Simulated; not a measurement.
Values are calculated unless marked as measured or tabulated.
Lr+, configuration [Rn] 5f14 7s2.

Level of theory: Dirac Kohn-Sham, exchange-only B88, spin-unpolarised, spherical densities, point nucleus (a radial shooting solver on a logarithmic mesh with Libxc functionals).

Energy parts (eV):
total: -1028078.72
kinetic: 1367598.30
electron-nucleus: -2755180.62
Hartree: 375587.29
exchange: -16083.69

Orbitals (lengths in bohr, moments of r in powers of bohr; <r^-3> diverges for s and p1/2; r(max) is where P^2 peaks):
orbital  occ.  eigenvalue (eV)   <1/r>  <r^-3>      <r>    r(max)  small-component weight
1s1/2       2        -153866.3   154.8       -  0.01138  0.006450                1.68e-01
2s1/2       2        -30062.19   40.22       -  0.04689   0.04031                4.06e-02
2p1/2       2        -29063.94   39.97       -  0.03730   0.02769                4.07e-02
2p3/2       4        -22216.10   26.01   53700  0.04918   0.03820                3.25e-02
3s1/2       2        -7852.545   14.34       -   0.1231    0.1148                1.41e-02
3p1/2       2        -7404.180   14.19       -   0.1149    0.1056                1.41e-02
3p3/2       4        -5779.886   10.47   14020   0.1361    0.1261                1.16e-02
3d3/2       4        -5113.496   10.38    2523   0.1165   0.09607                1.15e-02
3d5/2       6        -4809.997   9.735    1800   0.1225    0.1013                1.10e-02
4s1/2       2        -2130.489   6.131       -   0.2651    0.2545                5.35e-03
4p1/2       2        -1923.083   6.001       -   0.2619    0.2497                5.23e-03
4p3/2       4        -1476.297   4.731    3934   0.3018    0.2883                4.30e-03
4d3/2       4        -1160.857   4.561   681.1   0.2947    0.2746                4.08e-03
4d5/2       6        -1083.269   4.333   470.7   0.3059    0.2850                3.87e-03
4f5/2       6        -667.5778   4.103   123.8   0.2873    0.2364                3.52e-03
4f7/2       8        -645.6491   4.017   113.9   0.2926    0.2409                3.44e-03
5s1/2       2        -503.3877   2.795       -   0.5349    0.5146                1.90e-03
5p1/2       2        -416.6979   2.675       -   0.5497    0.5241                1.79e-03
5p3/2       4        -297.8908   2.183    1038   0.6330    0.5998                1.42e-03
5d3/2       4        -174.1202   1.964   155.7   0.6868    0.6308                1.19e-03
5d5/2       6        -156.7956   1.870   105.2   0.7148    0.6540                1.11e-03
5f5/2       6         -19.6036   1.366   15.78   0.9776    0.7562                6.37e-04
5f7/2       8         -16.9548   1.321   13.97    1.013    0.7728                6.01e-04
6s1/2       2         -77.2961   1.159       -    1.174     1.072                4.65e-04
6p1/2       2         -51.0486   1.030       -    1.302     1.156                3.74e-04
6p3/2       4         -32.5937  0.8130   146.2    1.589     1.380                2.47e-04
7s1/2       2         -10.7619  0.3908       -    3.215     2.786                5.68e-05

The highest occupied level is 7s1/2 at -10.762 eV. Summed over all electrons, <r^2> = 70.87 bohr^2, which gives a Langevin (diamagnetic) susceptibility term of -56.1 x 10^-6 cm^3/mol. The density falls to 0.001 e/bohr^3 at r = 4.59 bohr.

Cost: the run behind this needed 0.24 s of wall time on one thread (processor not recorded).
